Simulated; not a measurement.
`BSC(O)OC`. Charge 0, multiplicity 1. The geometry is a stationary point of PBE0-D4/def2-TZVP. It is one conformer, not always the lowest.

```xyz
13

B     0.449   -0.010    2.319
S    -0.954    0.063    1.273
C    -0.373   -0.786   -0.296
O    -1.059   -1.949   -0.504
O    -0.557    0.044   -1.381
C     0.322    1.145   -1.438
H     1.469   -0.497    1.931
H     0.335    0.449    3.413
H     0.680   -1.034   -0.128
H    -1.955   -1.729   -0.785
H     0.127    1.653   -2.381
H     1.367    0.813   -1.415
H     0.150    1.837   -0.608
```

Problem. What is the dipole moment at PBE/def2-TZVPP? (Estimate.)

Solution. The program gave: 1.79 D, with components (0.20, 0.95, -1.50) D in this frame, pointing from negative to positive charge.

Problem. And with r2SCAN, B3LYP, ωB97M-V? (An estimate is asked.)

Solution. Computed: r2SCAN 1.76 D, B3LYP 1.70 D, ωB97M-V 1.67 D.

Problem. Give the Mulliken charges with PBE, B3LYP, r2SCAN in def2-TZVPP. (Best estimate.)

Solution. The calculation gave: 
| atom | PBE | B3LYP | r2SCAN |
| --- | --- | --- | --- |
| B1 | -0.11 | -0.12 | -0.08 |
| S2 | -0.11 | -0.12 | -0.12 |
| C3 | 0.23 | 0.28 | 0.34 |
| O4 | -0.26 | -0.30 | -0.32 |
| O5 | -0.22 | -0.29 | -0.29 |
| C6 | -0.15 | -0.14 | -0.02 |
| H7 | 0.01 | 0.03 | 0.00 |
| H8 | 0.03 | 0.05 | 0.02 |
| H9 | 0.08 | 0.09 | 0.06 |
| H10 | 0.20 | 0.19 | 0.21 |
| H11 | 0.12 | 0.12 | 0.07 |
| H12 | 0.09 | 0.09 | 0.06 |
| H13 | 0.10 | 0.11 | 0.08 |

B3LYP here is the variant with VWN-RPA as its local correlation; programs differ in this.

Wall-clock times of runs on this molecule (13 atoms): PBE0-D4/def2-TZVPP single point, 4 s; wB97M-V/def2-TZVPP single point, 12 s; PBE0-D4/def2-TZVP relaxation, 30 s. They ran on one NVIDIA H100 GPU, with 2 threads of AMD EPYC 7R13. The hosts and some GPUs were shared, and the program was a development build.
